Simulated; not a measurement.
## Redistribution: C4H10O + C4H7NO → C3H8O + C5H9NO

Gas-phase species: C4H10O (2-methyl-1-propanol) `CC(C)CO`, singlet; C4H7NO `CN/C=C/C=O`, singlet; C3H8O (1-propanol) `CCCO`, singlet; C5H9NO `CN/C=C/C(C)=O`, singlet. The partners trade CH3 for H; both sit on C, so the bond types are kept.

Shapes, held fixed at every level: PBE0-D4/def2-TZVP. Flexible molecules stand in one conformer, not always the lowest. Programs: an electronic-structure code. Electronic energies: no zero-point or thermal term.

| level | kind | ΔE (kJ/mol) | core time (sum over the molecules) |
| --- | --- | --- | --- |
| HF/def2-TZVPP | Hartree–Fock | -16.9 | – |
| PBE-D4/def2-TZVPP | GGA | -11.4 | 35 s |
| B3LYP-D4/def2-TZVPP | global hybrid | -12.6 | 63 s |
| wB97M-V/def2-TZVPP | range-separated hybrid | -12.6 | 2.3 min |
| wB97X-V/def2-TZVPP | range-separated hybrid | -13.2 | 95 s |
| B2PLYP/def2-TZVPP | double hybrid | -12.5 | 81 s |
| MP2/def2-TZVPP | perturbation theory | -9.5 | – |

MP2/def2-TZVPP gives ΔE = -9.5 kJ/mol; the levels span -16.9 to -9.5. The median of the levels is -12.6. No measured value is set beside it here. Core time is wall time times threads, on shared x86 and Arm servers, and rough.

Run times: 27 timed runs behind this (inputs of 12 to 16 atoms) needed 2.3 s to 6.9 min of wall time each (median 6.5 s), on 2 to 4 threads of various Arm Neoverse and Intel Xeon processors (where recorded). Some hosts were shared with other jobs. The program was a development build.
